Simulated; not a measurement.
Reactions of `CB(C)O[SiH3]`.

Gas-phase electronic energies from the program, PBE0-D4/def2-TZVP geometries. CCSD(T)/CBS adds triple-zeta CCSD(T) − MP2 to the extrapolated MP2 energy (def2 sets, frozen cores). This one scheme is used for every species. For Ge outer-core shells are correlated without core-valence functions, which leaves a few kJ/mol of doubt a bond. Scalar relativity is left out up to krypton. Each species was taken in one conformer, which may not be the lowest.

Task: Order these by ΔE at CCSD(T)/CBS, lowest first. (An estimate is asked.)
A. `CB(C)O[SiH3]` → `B[SiH2]COC`
B. `CB(C)O[SiH3]` + `F[SiH2][GeH]([F])[Cl]` → `CB(Cl)O[SiH3]` + `[CH3][GeH]([F])[SiH2]F`
C. `CB(C)O[SiH3]` + CH₃OH → `COB(C)O[SiH3]` + CH₄
D. `CB(C)O[SiH3]` → `BC(O)[SiH2]C`
E. `CB(C)O[SiH3]` + H–F → `CB(F)O[SiH3]` + CH₄
F. `CB(C)O[SiH3]` + HCl → `CB(C)Cl` + silanol
G. `CB(C)O[SiH3]` + silanol → `CB(O[SiH3])O[SiH3]` + CH₄
H. `CB(C)O[SiH3]` + `C=C=N` → `C=C=NB(C)C` + silanol

Result: E (-36.9 kcal/mol), C (-34.4 kcal/mol), G (-32.0 kcal/mol), B (-4.6 kcal/mol), H (+5.4 kcal/mol), F (+8.4 kcal/mol), D (+80.2 kcal/mol), A (+110.4 kcal/mol).

Largest T1 diagnostic: 0.015, for `C=C=N`.

Wall times of runs on species here: PBE0-D4/def2-TZVP relaxation (17 runs), 0.65 s to 5 min each. They ran on 2 to 4 threads of various AMD EPYC and Arm Neoverse processors (where recorded), plus one NVIDIA H100 GPU for 3 of the runs. Some shared hosts and GPUs; development build.
